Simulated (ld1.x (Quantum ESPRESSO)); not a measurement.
# Plane-wave convergence, TM potential for francium

ld1.x (Quantum ESPRESSO) 7.5 input, shortened:

```
&input
   title='Fr', zed=87., rel=1, dft='PBE', iswitch=3,
   config='[Rn] 6d-2 7s1 7p0'
 /
 &inputp
   pseudotype=2, tm=.true., lloc=-1, rcloc=2.80,
   nlcc=.true., rcore=2.20
 /
3
7S  1  0   1.00   0.00  3.85  3.85  0.0
7P  2  1   0.00   0.00  3.95  3.95  0.0
6D  3  2  -2.00   0.05  3.70  3.70  0.0
 &test
   configts(1)='7s1 7p0'
 /
```

The pseudo-atom Hamiltonian at the reference potential is diagonalised in spherical Bessel functions j_l(qr) that vanish at 20 bohr, with q² up to the cutoff. All-electron valence levels (Ry): 7s -0.1594, 7p -0.0445.

Question: How do the lowest levels (Ry) of each channel move with the cutoff, and are there ghosts?

Answer:

```tsv
cutoff (Ry)	s #1	s #2	p #1	p #2	d #1	f #1	Σ f·Δε (mRy)
8	-2.1613	-0.1595	-0.2653	-0.0370	-0.0153	0.0777	0.1
10	-2.1923	-0.1595	-0.3368	-0.0403	-0.0153	0.0777	0.0
400	-2.2113	-0.1596	-0.4159	-0.0436	-0.0153	0.0777	0.0
```

Result: ghost states, extra bound levels that the all-electron valence spectrum of the same l lacks: s at -30.1 eV, p at -5.7 eV (a true bound ghost makes a file unfit for plane-wave use); 10 mRy is reached at 6 Ry and 1 mRy at 6 Ry.

The run behind this took 0.98 s of wall time on one thread (processor not recorded).
